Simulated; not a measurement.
Q: U3+, configuration [Rn] 5f1.5 6d0.5 7p1 (fractional occupations, a model configuration). Calculated with a radial shooting solver on a logarithmic mesh with Libxc functionals: Dirac Kohn-Sham, BLYP, spin-unpolarised, spherical densities, finite nucleus; open shells fill j = l - 1/2 first; Fermi nuclear charge, rms radius 5.8571 fm. Some entries of the table are withheld. Estimate them.

orbital,occ.,eigenvalue (eV),<1/r> (bohr^-1),r(max) (bohr)
1s1/2,2,-115687.3,122.4,0.008131
2s1/2,2,-21634.87,30.96,0.04858
2p1/2,2,-20886.53,30.95,0.03464
2p3/2,4,-17059.02,22.79,0.04357
3s1/2,2,-5486.070,11.27,0.1371
3p1/2,2,-5140.558,11.19,0.1268
3p3/2,4,-4258.780,9.030,0.1446
3d3/2,4,-3702.725,8.934,0.1112
3d5/2,6,-3523.752,8.498,0.1159
4s1/2,2,-1421.929,4.832,0.3051
4p1/2,2,-1265.278,(1),0.3009
4p3/2,4,-1035.350,(2),0.3354
4d3/2,4,-783.4759,3.803,0.3231
4d5/2,6,-741.1741,3.650,0.3331
4f5/2,6,-410.2368,3.383,0.2833
4f7/2,8,-399.2155,3.325,0.2877
5s1/2,2,-341.1494,2.145,0.6343
5p1/2,2,-280.1230,(3),0.6524
5p3/2,4,-225.5173,(4),0.7240
5d3/2,4,(5),1.542,(6)
5d5/2,6,(7),1.485,(8)
6s1/2,2,-77.1546,0.9268,1.337
6p1/2,2,-58.7173,0.8321,(9)
6p3/2,4,-48.7190,0.7243,(10)
5f5/2,1.5,-33.6997,1.002,1.027
5f7/2,0,-32.7034,0.9810,1.046
6d3/2,0.5,-26.6042,0.5394,2.061
6d5/2,0,-25.6158,0.5207,2.132
7p1/2,1,-19.6386,0.3559,3.349
7p3/2,0,-17.6421,0.3227,3.712

A: 
(1) 4p1/2 <1/r> (bohr^-1): 4.725
(2) 4p3/2 <1/r> (bohr^-1): 3.983
(3) 5p1/2 <1/r> (bohr^-1): 2.035
(4) 5p3/2 <1/r> (bohr^-1): 1.761
(5) 5d3/2 eigenvalue (eV): -135.5188
(6) 5d3/2 r(max) (bohr): 0.7825
(7) 5d5/2 eigenvalue (eV): -127.3543
(8) 5d5/2 r(max) (bohr): 0.8059
(9) 6p1/2 r(max) (bohr): 1.449
(10) 6p3/2 r(max) (bohr): 1.625

Timing: the calculation behind this needed 0.23 s (wall time) on one thread (processor not recorded).
